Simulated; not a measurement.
Program: an electronic-structure code.

Input file:

```yaml
crystal:
  periodic: [false, false, false]
  atoms:
    - { symbol: Al, position_ang: [-0.413034, -0.201152, 0.085257] }
    - { symbol: O, position_ang: [-0.550428, -0.474295, 1.762215] }
    - { symbol: Si, position_ang: [-1.482286, -0.64633, 3.129096] }
    - { symbol: H, position_ang: [-2.68002, -1.513365, 2.866409] }
    - { symbol: H, position_ang: [-0.653726, -1.283818, 4.203887] }
    - { symbol: H, position_ang: [-1.957432, 0.691311, 3.619908] }
    - { symbol: O, position_ang: [0.996166, -0.620442, -0.761432] }
    - { symbol: Si, position_ang: [2.412454, -1.33705, -1.240822] }
    - { symbol: H, position_ang: [2.125215, -2.599969, -2.000127] }
    - { symbol: H, position_ang: [3.174004, -0.398071, -2.129551] }
    - { symbol: H, position_ang: [3.273501, -1.678049, -0.05825] }
    - { symbol: Cl, position_ang: [-2.08474, 0.466575, -1.011738] }
    - { symbol: H, position_ang: [0.583772, 2.061457, 0.237329] }
    - { symbol: H, position_ang: [0.336956, 1.955896, 0.944518] }
basis:
  gaussian: { orbitals: "6-31G*" }
hamiltonian:
  xc: pbe
neb:
  order_check: false
  images: 2
  f_tol: 0.05
  max_iterations: 8
  climbing: true
  final_atoms:
    - { symbol: Al, position_ang: [-0.01392879, 0.82697112, -0.08798287] }
    - { symbol: O, position_ang: [-0.22944258, 0.63154544, 1.87678248] }
    - { symbol: Si, position_ang: [-1.12875747, -0.61016565, 2.71655269] }
    - { symbol: H, position_ang: [-0.77349646, -1.86676281, 2.0094172] }
    - { symbol: H, position_ang: [-0.61198278, -0.58493122, 4.12014185] }
    - { symbol: H, position_ang: [-2.58760727, -0.30536225, 2.69181895] }
    - { symbol: O, position_ang: [1.36249209, -0.15339356, -0.44572325] }
    - { symbol: Si, position_ang: [2.06979712, -1.52109508, -1.04160769] }
    - { symbol: H, position_ang: [1.09448821, -2.3990191, -1.77766577] }
    - { symbol: H, position_ang: [3.18264595, -1.16819109, -1.98746403] }
    - { symbol: H, position_ang: [2.66472315, -2.33529548, 0.07707308] }
    - { symbol: Cl, position_ang: [-1.91424456, -0.01198477, -0.68959913] }
    - { symbol: H, position_ang: [0.14526299, 2.41397102, -0.13090191] }
    - { symbol: H, position_ang: [-0.1795476, 1.50641142, 2.3158574] }
  initial_path: idpp
  optimiser: cg
```

Run as:

```bash
$ dft run input.yaml --threads 4 --pin off --max-ram 5120MiB --backend cpu --events-out ev --progress --plain --runs-dir out
```

Problem. What happens when this is run?

Solution. The program refused the input.

```
Error: YAML parse error: error: line 44 column 14: unknown variant `cg`, expected one of quadratic_models, fire, lbfgs
  --> <input>:44:14
   |
42 |     - { symbol: H, position_ang: [-0.1795476, 1.50641142, 2.3158574] }
43 |   initial_path: idpp
44 |   optimiser: cg
   |              ^ unknown variant `cg`, expected one of quadratic_models, fire, lbfgs
```

Cost: a run of the PBE/6-31G* path search behind this (14 atoms in its input) lasted 0.03 s of wall time on 4 threads of Arm Neoverse N1. The host was shared, so the time is rough. The program was a development build.
